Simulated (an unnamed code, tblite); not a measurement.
Cost and result up the ladder for Ti(NEt2)(OMe)3 (C₇H₁₉NO₃Ti) (31 atoms). Charge 0, multiplicity 1. Geometry: r2SCAN-D4/def2-SVP.

```xyz
31

Ti    0.5786   -0.5747    0.0029
N    -0.8794    0.6199   -0.2170
C    -1.8504    0.2298   -1.2339
C    -3.1059   -0.4301   -0.6665
C    -1.1997    1.8551    0.4715
C    -0.1327    2.2853    1.4659
H    -1.3694   -0.4747   -1.9359
H    -2.1254    1.1217   -1.8354
H    -2.8299   -1.3528   -0.1321
H    -3.6331    0.2325    0.0379
H    -3.8109   -0.6931   -1.4718
H    -1.3440    2.6597   -0.2824
H    -2.1723    1.7699    1.0018
H    -0.0298    1.5508    2.2783
H     0.8495    2.3815    0.9713
H    -0.3891    3.2612    1.9060
O     1.9075   -0.0071   -1.0785
C     2.2088    0.9267   -2.0647
H     3.1158    1.5003   -1.7958
H     1.3805    1.6477   -2.2112
H     2.4050    0.4296   -3.0335
O     0.0000   -2.2077   -0.4941
C     0.1182   -3.5882   -0.3836
H     0.8428   -3.9878   -1.1183
H    -0.8568   -4.0734   -0.5772
H     0.4523   -3.8934    0.6267
O     1.2547   -0.5550    1.6670
C     2.4107   -0.2283    2.3729
H     3.2442    0.0175    1.6873
H     2.7264   -1.0701    3.0157
H     2.2336    0.6471    3.0263
```

The unnamed code on 4 threads of Arm Neoverse V1 on a shared host; xTB runs through tblite. Times are rough, summed over both states, and most runs start from the orbitals of an earlier one. PBE0-D4/def2-SVP serves as the yardstick here, not as an exact answer. The other state is a doublet.

The xTB rows come from tblite.

Raw xTB energies of ions are shifted by several eV.

```tsv
level	functions	wall time	vertical IE (eV)	difference from PBE0-D4/def2-SVP (eV)
GFN2-xTB	72	-	11.71	4.13
GFN1-xTB	91	-	12.92	5.34
PBE-D4/def2-SVP	280	25 s	7.31	-0.28
PBE0-D4/def2-SVP	280	41 s	7.58	0.00
```
